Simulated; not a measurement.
No XL, configuration [Kr] 4d10 4f14 5s2 5p1. Calculated with a radial shooting solver on a logarithmic mesh with Libxc functionals: Dirac Kohn-Sham, PBE, spin-unpolarised, spherical densities, finite nucleus; open shells fill j = l - 1/2 first; Fermi nuclear charge, rms radius 5.9 fm (estimated from 0.836 A^(1/3) + 0.57 fm).

X-ray form factor f0, the Fourier transform of the density (f0(0) = 63):

| sin(theta)/lambda (1/angstrom) | f0 (electrons) |
|---|---|
| 0.05 | 62.922 |
| 0.1 | 62.688 |
| 0.15 | 62.301 |
| 0.2 | 61.765 |
| 0.25 | 61.089 |
| 0.3 | 60.278 |
| 0.4 | 58.295 |
| 0.5 | 55.902 |
| 0.6 | 53.199 |
| 0.8 | 47.260 |
| 1 | 41.206 |
| 1.25 | 34.265 |
| 1.5 | 28.490 |
| 2 | 20.600 |

The calculation behind this took 0.13 s (wall time) on one thread (processor not recorded).
